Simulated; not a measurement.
Th+, configuration [Rn] 6d1 7s2.

Method: Dirac Kohn-Sham, LDA (Slater exchange, Perdew-Wang correlation), spin-unpolarised, spherical densities, point nucleus; open shells are shared between the two j in proportion to 2j + 1; computed with a radial shooting solver on a logarithmic mesh with Libxc functionals.

Energy parts (eV):
total: -721722.39
kinetic: 875174.69
electron-nucleus: -1854272.16
Hartree: 269503.43
exchange-correlation: -12128.35

Orbitals (lengths in bohr, moments of r in powers of bohr):
\begin{tabular}{lrrrr}
orbital & occ. & eigenvalue (eV) & <1/r> & small-component weight \\ \hline
1s1/2 & 2 & -109742.5 & 118.2 & 1.21e-01 \\
2s1/2 & 2 & -20334.71 & 29.73 & 2.84e-02 \\
2p1/2 & 2 & -19595.59 & 29.63 & 2.85e-02 \\
2p3/2 & 4 & -16164.27 & 22.21 & 2.43e-02 \\
3s1/2 & 2 & -5100.492 & 10.83 & 9.71e-03 \\
3p1/2 & 2 & -4764.897 & 10.73 & 9.67e-03 \\
3p3/2 & 4 & -3979.086 & 8.771 & 8.43e-03 \\
3d3/2 & 4 & -3442.963 & 8.677 & 8.33e-03 \\
3d5/2 & 6 & -3281.684 & 8.273 & 8.01e-03 \\
4s1/2 & 2 & -1286.809 & 4.638 & 3.49e-03 \\
4p1/2 & 2 & -1136.875 & 4.526 & 3.39e-03 \\
4p3/2 & 4 & -934.0790 & 3.848 & 2.91e-03 \\
4d3/2 & 4 & -693.8850 & 3.667 & 2.71e-03 \\
4d5/2 & 6 & -656.3904 & 3.525 & 2.59e-03 \\
4f5/2 & 6 & -341.0008 & 3.248 & 2.25e-03 \\
4f7/2 & 8 & -331.4404 & 3.195 & 2.20e-03 \\
5s1/2 & 2 & -289.5547 & 2.042 & 1.10e-03 \\
5p1/2 & 2 & -232.3785 & 1.929 & 1.00e-03 \\
5p3/2 & 4 & -185.6002 & 1.679 & 8.44e-04 \\
5d3/2 & 4 & -102.0999 & 1.454 & 6.58e-04 \\
5d5/2 & 6 & -95.2304 & 1.402 & 6.23e-04 \\
6s1/2 & 2 & -53.3394 & 0.8687 & 2.71e-04 \\
6p1/2 & 2 & -36.7371 & 0.7711 & 2.18e-04 \\
6p3/2 & 4 & -28.6766 & 0.6707 & 1.73e-04 \\
7s1/2 & 2 & -10.2789 & 0.3415 & 4.84e-05 \\
6d3/2 & 0.4 & -10.0445 & 0.4577 & 8.13e-05 \\
6d5/2 & 0.6 & -9.4082 & 0.4384 & 7.48e-05 \\
\end{tabular}

The highest occupied level is 6d5/2 at -9.408 eV. Summed over all electrons, <r^2> = 88.91 bohr^2, which gives a Langevin (diamagnetic) susceptibility term of -70.4 x 10^-6 cm^3/mol. The density falls to 0.001 e/bohr^3 at r = 5.09 bohr.

Cost: the run behind this needed 0.25 s on one thread (processor not recorded).
